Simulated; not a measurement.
The structure below was handed to an optimiser as a first guess. F2H6Si3 (intended: SMILES F[SiH2][Si@@H](F)[SiH3]), all coordinates scaled by 1.20.

```xyz
11

F      2.1033    -1.3457     1.9008
Si     2.1760     0.0593     0.4466
Si     0.0151    -0.1705    -1.1195
F     -0.0180    -2.0112    -1.9589
Si    -2.1847     0.1727     0.3699
H      2.1966     1.6641     1.1795
H      3.6321    -0.1691    -0.5233
H      0.0693     1.0571    -2.3855
H     -2.2271    -1.0542     1.6371
H     -3.6157     0.0210    -0.6511
H     -2.1468     1.7765     1.1044
```
Charge 0, spin multiplicity 1.

**Question.** Where does a relaxation with B3LYP (VWN5)/def2-TZVP, restricted as run take it?

**Answer.** After 15 energy evaluations the energy has fallen by 148.1 kcal/mol and the intended bonds are there. Against the start: Newly counted as bonds: F1–Si2 (2.02 → 1.61 Å), Si2–Si3 (2.68 → 2.36 Å), Si2–H6 (1.76 → 1.48 Å), Si2–H7 (1.76 → 1.48 Å), Si3–F4 (2.02 → 1.62 Å), Si3–Si5 (2.68 → 2.36 Å), Si3–H8 (1.76 → 1.49 Å), Si5–H9 (1.76 → 1.48 Å), and likewise Si5–H10 and Si5–H11. The end point (C1): minimum.

Final geometry:
```xyz
11

F      1.8394    -0.8598     1.6996
Si     1.9708     0.0433     0.3690
Si     0.0022    -0.1253    -0.9249
F     -0.0058    -1.5435    -1.7089
Si    -1.9877     0.0814     0.3223
H      2.1646     1.4503     0.7981
H      3.1693    -0.4164    -0.3713
H      0.0658     0.9461    -1.9562
H     -2.0901    -1.0016     1.3281
H     -3.1678     0.0332    -0.5745
H     -1.9606     1.3922     1.0187
```

Bonds are judged by distance (1.2 times the sum of covalent radii, 1.32 for bridging hydrogen, 1.5 where pieces are held stiffly; atoms across a flat four-ring of two O, N, S or halogen bridges, and doubly bridged s-block atoms, are not joined).
